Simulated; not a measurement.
Reactions of C2H7InO2S, SMILES `C[O][In]([SH])[O]C`.

Computed with an electronic-structure code on PBE0-D4/def2-TZVP structures; ΔE is electronic, products minus reactants. CBS: MP2 limit from def2 TZ/QZ plus the TZ coupled-cluster correction, frozen cores. This one scheme is used for every species. DFT in def2-TZVPP. B3LYP here is the variant with VWN-RPA as its local correlation; programs differ in this. Open shells (•) are unrestricted, without spin–orbit coupling. Elements past krypton have def2 core potentials. For Ge, In, Mg, Ta outer-core shells are correlated without core-valence functions, which leaves a few kJ/mol of doubt a bond. Scalar relativity is left out up to krypton. One conformer a species, not always the lowest.

| reaction | r2SCAN-D4 (kJ/mol) | B3LYP-D4 (kJ/mol) |
| --- | --- | --- |
| `C[O][In]([SH])[O]C` + CH₃OH → `C[O][In]([O]C)[O]C` + H₂S | 77 | 75 |
| `C[O][In]([SH])[O]C` + `O=COCS` → `C[O][In]([SH])[SH]` + `COCOC=O` | -83 | -79 |
| `C[O][In]([SH])[O]C` + `C=C(O)F` → `C[O][In]([F])[SH]` + `C=C(O)OC` | -72 | -70 |
| `C[O][In]([SH])[O]C` + `C[CH2][Mg][OH]` → `C[CH2][Mg][O]C` + `C[O][In]([OH])[SH]` | -5 | -5 |
| `C[O][In]([SH])[O]C` + `[F][Ge]([F])([F])[F]` → `C[O][In]([F])[SH]` + `C[O][Ge]([F])([F])[F]` | -27 | -30 |
| `C[O][In]([SH])[O]C` + H₂S → `C[O][In]([SH])[SH]` + CH₃OH | -74 | -72 |
| `C[O][In]([SH])[O]C` + H₂O → `C[O][In]([OH])[SH]` + CH₃OH | -6 | -5 |
| `C[O][In]([SH])[O]C` + `OC=S` → `C[O][In]([OH])[SH]` + `COC=S` | -23 | -21 |
| `C[O][In]([SH])[O]C` → `C[O][In][O]C`• + `[SH]`• | 288 | 277 |
| `C[O][In]([SH])[O]C` + `[O]=[Ta]([OH])([F])[F]` → `C[O][Ta](=[O])([F])[F]` + `C[O][In]([OH])[SH]` | -18 | -19 |

(1) Give the CCSD(T)/CBS values in the same order. (An estimate is asked.)

Largest T1 diagnostic: 0.022, for `C[O][In][O]C`•.

## Answers

(1) The calculation gave: 75, -75, -71, -5, -28, -71, -3, -23, 319, -19 kJ/mol.

Wall-clock times of runs on species here (2 to 16 atoms): PBE0-D4/def2-TZVPP single point (22 runs), 0.2 to 24 s each on 2 to 4 threads, plus one NVIDIA H100 GPU for 3 of the runs; PBE0-D4/def2-TZVP vibrational analysis (19 runs), 0.8 s to 3.9 min each on 2 to 4 threads, plus one NVIDIA H100 GPU for 3 of the runs. They ran on various AMD EPYC, Arm Neoverse and Intel Xeon processors (where recorded). Some hosts and some GPUs were shared, and the program was a development build.
